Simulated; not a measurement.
Molecule: sum formula Si$_{4}$H$_{9}$Cl, charge 0, multiplicity 1. SMILES: [SiH3][SiH2][SiH2][SiH2]Cl

Atoms: Si1, Si2, Si3, Si4, Cl5, H6, H7, H8, H9, H10, H11, H12, H13, H14. Bonds: Si1-Si2, Si1-H6, Si1-H7, Si1-H8, Si2-Si3, Si2-H9, Si2-H10, Si3-Si4, Si3-H11, Si3-H12, Si4-Cl5, Si4-H13, Si4-H14.

Optimised bond lengths (Å) and angles (degrees) at several levels: HF/def2-TZVP with the program; SVWN5/def2-TZVP with the program; PBE/def2-TZVP with the program; PBE0/def2-TZVP with the program; wB97X-V/def2-TZVP with the program.

```json
[
 {"coordinate": "Si1-Si2", "HF/def2-TZVP": "2.368", "SVWN5/def2-TZVP": "2.319", "PBE/def2-TZVP": "2.350", "PBE0/def2-TZVP": "2.341", "wB97X-V/def2-TZVP": "2.341"},
 {"coordinate": "Si1-H6", "HF/def2-TZVP": "1.477", "SVWN5/def2-TZVP": "1.496", "PBE/def2-TZVP": "1.497", "PBE0/def2-TZVP": "1.487", "wB97X-V/def2-TZVP": "1.485"},
 {"coordinate": "Si1-H7", "HF/def2-TZVP": "1.478", "SVWN5/def2-TZVP": "1.497", "PBE/def2-TZVP": "1.497", "PBE0/def2-TZVP": "1.488", "wB97X-V/def2-TZVP": "1.486"},
 {"coordinate": "Si1-H8", "HF/def2-TZVP": "1.478", "SVWN5/def2-TZVP": "1.497", "PBE/def2-TZVP": "1.496", "PBE0/def2-TZVP": "1.487", "wB97X-V/def2-TZVP": "1.486"},
 {"coordinate": "Si2-Si3", "HF/def2-TZVP": "2.371", "SVWN5/def2-TZVP": "2.319", "PBE/def2-TZVP": "2.352", "PBE0/def2-TZVP": "2.343", "wB97X-V/def2-TZVP": "2.342"},
 {"coordinate": "Si2-H10", "HF/def2-TZVP": "1.481", "SVWN5/def2-TZVP": "1.499", "PBE/def2-TZVP": "1.500", "PBE0/def2-TZVP": "1.491", "wB97X-V/def2-TZVP": "1.488"},
 {"coordinate": "Si3-Si4", "HF/def2-TZVP": "2.364", "SVWN5/def2-TZVP": "2.317", "PBE/def2-TZVP": "2.350", "PBE0/def2-TZVP": "2.340", "wB97X-V/def2-TZVP": "2.339"},
 {"coordinate": "Si4-Cl5", "HF/def2-TZVP": "2.074", "SVWN5/def2-TZVP": "2.062", "PBE/def2-TZVP": "2.081", "PBE0/def2-TZVP": "2.066", "wB97X-V/def2-TZVP": "2.069"},
 {"coordinate": "Si2-Si1-H6", "HF/def2-TZVP": "110.3", "SVWN5/def2-TZVP": "111.8", "PBE/def2-TZVP": "110.7", "PBE0/def2-TZVP": "110.7", "wB97X-V/def2-TZVP": "111.1"},
 {"coordinate": "Si2-Si1-H7", "HF/def2-TZVP": "110.0", "SVWN5/def2-TZVP": "109.6", "PBE/def2-TZVP": "110.0", "PBE0/def2-TZVP": "109.9", "wB97X-V/def2-TZVP": "109.7"}
]
```
